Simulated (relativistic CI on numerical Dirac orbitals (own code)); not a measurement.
## Energy levels of Lv⁹⁴⁺

Computed by Dirac-Coulomb-Breit CI, separate exchange-only KLI orbitals for each configuration, model QED (radiative potential, 1s self-energy scaled to tabulated hydrogen-like ionisation energies up to Z = 110 and extrapolated), unscaled Slater integrals (own radial code, finite nucleus).

Configuration list (outside the closed core [Ne]): 3s2.3p6.3d4, 3s2.3p5.3d5, 3s2.3p4.3d6, 3s.3p6.3d5, 3p6.3d6, 3s2.3p6.3d3.4s, 3s.3p5.3d6, 3s2.3p6.3d3.4p, 3s2.3p6.3d3.4d, 3s2.3p5.3d4.4s, 3s2.3p6.3d3.4f, 3s2.3p6.3d2.4s2, 3s2.3p6.3d2.4s.4p, 3s2.3p6.3d2.4s.4d, 3s2.3p5.3d3.4s2, 3s2.3p6.3d3.5s. Levels of other configurations are missing.

The lowest level is 3s2.3p6.3d4 3P_0, with 62 % of that term; Hund's rules for 3s2.3p6.3d4 give 5D with J = 0, of which the calculation keeps J, while another term leads.

```tsv
No.	Configuration	Term	J	E (eV)	%	Next component (%)	Landé g
1	3s2.3p6.3d4	3P	0	0.00	62	20 5D	
2	3s2.3p6.3d4	3P	1	576.14	50	50 5D	1.470
3	3s2.3p6.3d4	1G	4	591.82	28	26 3F	1.020
4	3s2.3p6.3d4	1D	2	603.99	23	21 3D	1.136
5	3s2.3p6.3d4	3F	3	608.80	33	20 3G	1.055
6	3s2.3p5.3d5	3F°	4	1141.62	32	23 5D°	1.235
7	3s2.3p5.3d5	3P°	2	1152.68	23	19 3D°	1.193
8	3s2.3p6.3d4	5D	2	1165.26	63	16 3P	1.345
9	3s2.3p6.3d4	5D	0	1168.29	68	26 1S	
10	3s2.3p6.3d4	3H	4	1168.89	41	29 5D	1.099
11	3s2.3p5.3d5	3D°	3	1170.92	30	16 3F°	1.222
12	3s2.3p6.3d4	5D	3	1175.11	45	22 3G	1.180
13	3s2.3p6.3d4	3H	5	1175.11	64	35 3G	1.059
14	3s2.3p6.3d4	1I	6	1176.80	58	41 3H	1.035
15	3s2.3p6.3d4	3F	3	1192.28	43	29 3G	0.996
16	3s2.3p6.3d4	3G	4	1192.65	47	45 1G	1.006
17	3s2.3p6.3d4	3D	1	1192.98	49	36 3P	0.978
18	3s2.3p6.3d4	3F	2	1198.99	34	29 3P	1.035
19	3s2.3p5.3d5	3D°	1	1223.32	32	22 3P°	1.036
20	3s2.3p6.3d4	3F	2	1223.42	58	25 3P	0.909
21	3s2.3p6.3d4	3F	4	1231.73	64	31 1G	1.142
22	3s2.3p6.3d4	1D	2	1260.25	59	20 3P	1.051
23	3s2.3p6.3d4	1S	0	1295.97	66	34 3P	
24	3s2.3p5.3d5	7P°	4	1707.49	27	27 5D°	1.305
25	3s2.3p5.3d5	3H°	6	1719.57	42	26 5G°	1.136
26	3s2.3p5.3d5	3F°	3	1721.01	22	18 5P°	1.271
27	3s2.3p5.3d5	5F°	5	1721.12	29	27 3G°	1.215
28	3s2.3p5.3d5	3I°	7	1723.55	49	26 5H°	1.114
29	3s2.3p5.3d5	3F°	2	1726.79	23	18 5P°	1.137
30	3s2.3p5.3d5	3F°	4	1732.47	34	19 1G°	1.103
31	3s2.3p5.3d5	3P°	1	1732.48	28	25 3D°	1.322
32	3s2.3p5.3d5	3F°	3	1736.12	21	19 5D°	1.193
33	3s2.3p5.3d5	3H°	6	1745.41	46	22 1I°	1.110
34	3s2.3p5.3d5	3F°	4	1749.40	44	16 5F°	1.170
35	3s2.3p5.3d5	3P°	2	1752.30	22	14 3D°	1.303
36	3s2.3p5.3d5	3G°	5	1752.34	35	24 3H°	1.112
37	3s2.3p5.3d5	3D°	3	1754.27	32	25 3F°	1.184
38	3s2.3p5.3d5	3G°	4	1754.99	25	23 3F°	1.136
39	3s2.3p5.3d5	3G°	5	1757.35	41	25 3H°	1.090
40	3s2.3p6.3d4	5D	4	1761.16	45	24 3H	1.161
41	3s2.3p6.3d4	5D	3	1764.42	42	37 3F	1.228
42	3s2.3p5.3d5	3D°	2	1765.09	32	23 3F°	1.112
43	3s2.3p6.3d4	3H	6	1769.56	58	41 1I	1.064
44	3s2.3p5.3d5	3D°	1	1769.67	36	25 1P°	0.889
45	3s2.3p6.3d4	3G	5	1771.87	64	35 3H	1.108
46	3s2.3p6.3d4	3D	1	1775.02	37	31 5D	1.094
47	3s2.3p5.3d5	3F°	2	1778.83	23	20 1D°	1.138
48	3s2.3p5.3d5	1F°	3	1787.23	18	18 3G°	1.135
49	3s2.3p5.3d5	3G°	5	1788.16	39	26 1H°	1.067
50	3s2.3p6.3d4	3F	2	1790.11	45	33 3P	1.015
51	3s2.3p6.3d4	3D	3	1792.00	36	28 1F	1.057
52	3s2.3p5.3d5	3P°	0	1797.41	57	43 5D°	
53	3s2.3p5.3d5	3F°	4	1797.98	31	31 3G°	1.087
54	3s2.3p5.3d5	3D°	2	1799.57	37	23 3P°	1.139
55	3s2.3p6.3d4	1S	0	1806.29	56	38 3P	
56	3s2.3p5.3d5	3D°	1	1807.17	24	23 5P°	1.199
57	3s2.3p5.3d5	3P°	1	1818.83	40	29 3D°	1.018
58	3s2.3p6.3d4	1G	4	1818.87	57	25 3F	1.030
59	3s2.3p5.3d5	3F°	3	1820.18	35	29 1F°	1.037
60	3s2.3p5.3d5	3F°	3	1820.83	28	20 3G°	1.036
61	3s2.3p6.3d4	3F	3	1822.03	62	33 1F	1.034
62	3s2.3p5.3d5	1G°	4	1823.01	28	25 3H°	1.006
63	3s2.3p6.3d4	3P	1	1824.94	83	14 3D	1.330
64	3s2.3p5.3d5	3D°	2	1825.36	30	18 1D°	1.096
65	3s2.3p5.3d5	3P°	0	1825.93	77	16 5D°	
66	3s2.3p6.3d4	1D	2	1826.88	44	27 3P	1.093
67	3s2.3p5.3d5	3F°	3	1834.93	29	23 1F°	1.020
68	3s2.3p5.3d5	3D°	1	1838.48	27	21 3P°	1.238
69	3s2.3p5.3d5	3D°	2	1841.57	31	26 3F°	1.046
70	3s2.3p4.3d6	5G	6	2280.25	37	29 3H	1.225
```

Energies count from the lowest computed level; ° marks odd parity.

The mean weight of the leading LS term, summed over parents, in these 70 levels is 41 %, and that of the leading jj configuration (from the same eigenvectors) 100 %, so jj coupling describes them better and the LS labels are nominal.

At this charge energies of transitions that change n are usually good to better than 1 %, and those within a shell (Δn = 0) to a few per cent.

LS names give the leading component of a level, which can be under half, so a name can repeat, a term be missing and a line seem to break the LS rules.

The run behind this needed 1.3 s of wall time on one thread (processor not recorded).
